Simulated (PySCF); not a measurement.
Predicted microwave data (PBE0/pcSseg-1 in PySCF (dipole) on a GFN2-xTB geometry, gas phase) for one isomer of C5H8O4Si:

- Rotational constants: A = 1716, B = 1071, C = 788.5 MHz
- Dipole components: |μa| = 0.55 D, |μb| = 1.62 D, |μc| = 0.33 D
- Inertial defect: -125.36 u·Å²
- κ: -0.39

Problem. Which structure is it? (One computed conformer of each.)
A. `[CH2:1]=[C:2]([CH:3]=[O:4])[O:5][SiH2:6][C:7](=[O:8])[O:9][CH3:10]` with C1–C2–C3–O4 -176°, C1–C2–O5–Si6 -165°, C2–O5–Si6–C7 51°, O5–Si6–C7–O8 -1°, Si6–C7–O9–C10 180°
B. `[CH2:1]=[CH:2][C@@H:3]1[O:4][SiH2:5][O:6][C@@H:7]([CH:8]=[O:9])[O:10]1` with C1–C2–C3–O4 -3°, O6–C7–C8–O9 158°, C2–C3–O4–Si5 -110°, C3–O4–Si5–O6 -32°, O4–Si5–O6–C7 5°, Si5–O6–C7–C8 -88°
C. `[O:1]=[C:2]([O:3][SiH3:4])[C:5](=[O:6])[O:7][CH:8]1[CH2:9][CH2:10]1` with O1–C2–O3–Si4 2°, O1–C2–C5–O6 -152°, C2–C5–O7–C8 -178°, C5–O7–C8–C9 -147°
D. `[CH3:1][SiH2:2][C:3](=[O:4])[O:5][C@H:6]1[CH2:7][C:8](=[O:9])[O:10]1` with C1–Si2–C3–O4 95°, Si2–C3–O5–C6 174°, C3–O5–C6–C7 147°
E. `[O:1]=[CH:2][C@@H:3]1[CH2:4][CH2:5][SiH2:6][O:7][C:8](=[O:9])[O:10]1` with O1–C2–C3–C4 133°, C2–C3–C4–C5 -43°, C3–C4–C5–Si6 -57°, C4–C5–Si6–O7 41°, C5–Si6–O7–C8 -65°
F. `[CH3:1][O:2][SiH:3]([C:4]#[C:5][C:6](=[O:7])[OH:8])[O:9][CH3:10]` with C1–O2–Si3–C4 -60°, C5–C6–O8–H 180°, O2–Si3–O9–C10 175°

Solution. B. It is C=C[C@@H]1O[SiH2]O[C@@H](C=O)O1, an asymmetric top, point group C1. The candidates at the same level (rigid rotor, commonest isotopes):

| SMILES | A (MHz) | B (MHz) | C (MHz) | μa (D) | μb (D) | μc (D) | Δ (u·Å²) | point group | rotor |
| --- | --- | --- | --- | --- | --- | --- | --- | --- | --- |
| O=C(O[SiH3])C(=O)OC1CC1 | 3713 | 482.2 | 450.8 | 0.40 | 0.28 | 0.84 | -63.10 | C1 | near-prolate asymmetric top |
| CO[SiH](C#CC(=O)O)OC | 1572 | 548.7 | 420.9 | 0.17 | 1.37 | 0.65 | -42.03 | C1 | asymmetric top |
| C=C(C=O)O[SiH2]C(=O)OC | 2276 | 746.4 | 692.5 | 0.51 | 0.94 | 0.04 | -169.24 | C1 | near-prolate asymmetric top |
| C[SiH2]C(=O)O[C@H]1CC(=O)O1 | 2507 | 531.8 | 492.7 | 2.69 | 0.79 | 2.31 | -126.08 | C1 | near-prolate asymmetric top |
| C=C[C@@H]1O[SiH2]O[C@@H](C=O)O1 | 1716 | 1071 | 788.5 | 0.55 | 1.62 | 0.33 | -125.36 | C1 | asymmetric top |
| O=C[C@@H]1CC[SiH2]OC(=O)O1 | 1414 | 1277 | 945.3 | 6.70 | 2.15 | 1.57 | -218.40 | C1 | asymmetric top |

`O=C[C@@H]1CC[SiH2]OC(=O)O1` has C 20 % too high; `O=C(O[SiH3])C(=O)OC1CC1` has A 116 % too high; `C=C(C=O)O[SiH2]C(=O)OC` has A 33 % too high; `CO[SiH](C#CC(=O)O)OC` has B 49 % too low; `C[SiH2]C(=O)O[C@H]1CC(=O)O1` has B 50 % too low. No structure here is proved a minimum.

Cost: 6 timed runs behind this (PBE0/pcSseg-1 NMR shielding; inputs of 18 atoms) took 51 s to 3 min of wall time each (median 82 s), on one thread of various Arm Neoverse and Intel Xeon processors. The hosts were shared with other jobs, which can slow a run.
